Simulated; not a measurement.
`F[SiH2][SiH3]` + `F[SiH](F)S` → `F[SiH2]S[SiH](F)F` + SiH₄ at 500 K and 1 bar (cleavage of the Si–Si bond).

Calculated with an electronic-structure code (gas phase, PBE0-D4/def2-TZVP geometries, no zero-point term in ΔE). CCSD(T)/CBS is the MP2 limit (def2-TZVPP, def2-QZVPP) plus CCSD(T) − MP2 in def2-TZVPP, frozen cores. This one scheme is used for every species. One conformer a species, not always the lowest.

```csv
species,CCSD(T)/CBS energy (Eh),H − E (kJ/mol),S (J/(mol·K))
`F[SiH2][SiH3]`,-681.00067,154.3,364.0
`F[SiH](F)S`,-887.80771,99.2,360.5
`F[SiH2]S[SiH](F)F`,-1277.37540,151.9,460.1
SiH₄,-291.46306,102.4,230.9
```

H − E and S are ideal-gas, rigid-rotor, harmonic terms from PBE0-D4/def2-TZVP, for one conformer and one mirror image of each species. 1 Eh = 2625.50 kJ/mol, R = 8.31446 J/(mol·K).

By hand: ΔE, ΔH, ΔS and ΔG.

ΔE = (-1277.37540) + (-291.46306) − (-681.00067) − (-887.80771) = -0.03008 Eh = -79.0 kJ/mol. Δ(H − E) = 151.9 + 102.4 − 154.3 − 99.2 = 0.8, so ΔH = -78.2 kJ/mol. ΔS = 460.1 + 230.9 − 364.0 − 360.5 = -33.5 J/(mol·K). ΔG = -78.2 − 500 × (-33.5)/1000 = -61.5 kJ/mol.

By hand: the equilibrium constant, and the temperature at which ΔG would vanish if ΔH and ΔS stayed fixed.

log₁₀ K = −ΔG/(RT ln 10) = 6.4. ΔG = 0 at ΔH/ΔS = 2334 K.

ΔH outweighs TΔS. A doubt of 5 kJ/mol in ΔE shifts log₁₀ K by 0.5 here. Other conformers and mirror images would add mixing entropy, several J/(mol·K) or more a flexible species. Modes under 60 cm⁻¹, often nearly free rotors, make the harmonic entropy too high. These are equilibria of isolated gas molecules and say nothing of rates. Largest T1 diagnostic: 0.012 (customary marks: 0.02 for closed shells, 0.045 for open ones).

Wall-clock times of runs on species here (5 to 9 atoms): PBE0-D4/def2-TZVPP single point (4 runs), 0.45 to 3.7 s each; PBE0-D4/def2-TZVP relaxation (4 runs), 2 to 59 s each; MP2/def2-QZVPP single point (3 runs), 8.5 to 22 s each; PBE0-D4/def2-TZVP vibrational analysis (4 runs), 9 s to 2.4 min each. They ran on 2 to 4 threads (processor not recorded). The program was a development build.
